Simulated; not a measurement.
Results of a calculation; reference values are marked as such.
Mc, configuration [Rn] 5f14 6d10 7s2 7p3 (a chosen configuration; the ground configuration is not known).

Level of theory: Dirac Kohn-Sham, PBE, spin-unpolarised, spherical densities, point nucleus; open shells fill j = l - 1/2 first (a radial shooting solver on a logarithmic mesh with Libxc functionals).

Energy parts (hartree):
| part | energy |
|---|---|
| total | -51223.2819 |
| kinetic | 78337.4756 |
| electron-nucleus | -146816.8232 |
| Hartree | 18004.2902 |
| exchange-correlation | -748.2245 |

Orbitals (lengths in bohr, moments of r in powers of bohr; <r^-3> diverges for s and p1/2; r(max) is where P^2 peaks):
| orbital | occ. | eigenvalue (hartree) | <r> | <r^-3> | r(max) | <r^4> |
|---|---|---|---|---|---|---|
| 1s1/2 | 2 | -7651.192 | 0.009182 | - | 0.004770 | 5.047e-08 |
| 2s1/2 | 2 | -1577.114 | 0.03775 | - | 0.03245 | 5.932e-06 |
| 2p1/2 | 2 | -1526.995 | 0.02917 | - | 0.02079 | 3.090e-06 |
| 2p3/2 | 4 | -1058.084 | 0.04326 | 82180 | 0.03350 | 0.00001040 |
| 3s1/2 | 2 | -424.8617 | 0.1009 | - | 0.09428 | 0.0002174 |
| 3p1/2 | 2 | -403.1099 | 0.09337 | - | 0.08580 | 0.0001764 |
| 3p3/2 | 4 | -289.0380 | 0.1185 | 22640 | 0.1103 | 0.0004220 |
| 3d3/2 | 4 | -259.7249 | 0.1008 | 4110 | 0.08317 | 0.0002521 |
| 3d5/2 | 6 | -241.1541 | 0.1075 | 2665 | 0.08900 | 0.0003116 |
| 4s1/2 | 2 | -123.0738 | 0.2169 | - | 0.2094 | 0.004087 |
| 4p1/2 | 2 | -112.8921 | 0.2129 | - | 0.2043 | 0.003958 |
| 4p3/2 | 4 | -80.09376 | 0.2584 | 6726 | 0.2489 | 0.008331 |
| 4d3/2 | 4 | -65.74723 | 0.2495 | 1201 | 0.2349 | 0.007805 |
| 4d5/2 | 6 | -60.67558 | 0.2612 | 748.8 | 0.2460 | 0.009267 |
| 4f5/2 | 6 | -41.88870 | 0.2401 | 205.5 | 0.2003 | 0.007414 |
| 4f7/2 | 8 | -40.38352 | 0.2456 | 185.0 | 0.2049 | 0.008027 |
| 5s1/2 | 2 | -32.88660 | 0.4275 | - | 0.4162 | 0.05813 |
| 5p1/2 | 2 | -28.39051 | 0.4347 | - | 0.4204 | 0.06359 |
| 5p3/2 | 4 | -18.82087 | 0.5225 | 1956 | 0.5032 | 0.1317 |
| 5d3/2 | 4 | -12.70827 | 0.5491 | 318.6 | 0.5177 | 0.1697 |
| 5d5/2 | 6 | -11.39630 | 0.5742 | 194.4 | 0.5402 | 0.2027 |
| 5f5/2 | 6 | -4.12276 | 0.6505 | 41.06 | 0.5730 | 0.3896 |
| 5f7/2 | 8 | -3.83168 | 0.6658 | 36.34 | 0.5849 | 0.4288 |
| 6s1/2 | 2 | -6.43577 | 0.8593 | - | 0.8152 | 0.9404 |
| 6p1/2 | 2 | -4.78117 | 0.9134 | - | 0.8540 | 1.233 |
| 6p3/2 | 4 | -2.64881 | 1.138 | 407.5 | 1.045 | 3.024 |
| 6d3/2 | 4 | -0.82205 | 1.427 | 45.29 | 1.220 | 8.783 |
| 6d5/2 | 6 | -0.64322 | 1.533 | 25.72 | 1.292 | 12.09 |
| 7s1/2 | 2 | -0.62753 | 2.069 | - | 1.810 | 35.25 |
| 7p1/2 | 2 | -0.27098 | 2.556 | - | 2.104 | 94.60 |
| 7p3/2 | 1 | -0.09329 | 3.862 | 25.02 | 2.975 | 565.5 |

The highest occupied level is 7p3/2 at -2.539 eV. Summed over all electrons, <r^2> = 92.20 bohr^2, which gives a Langevin (diamagnetic) susceptibility term of -73 x 10^-6 cm^3/mol.

The run behind this took 0.24 s on one thread (processor not recorded).
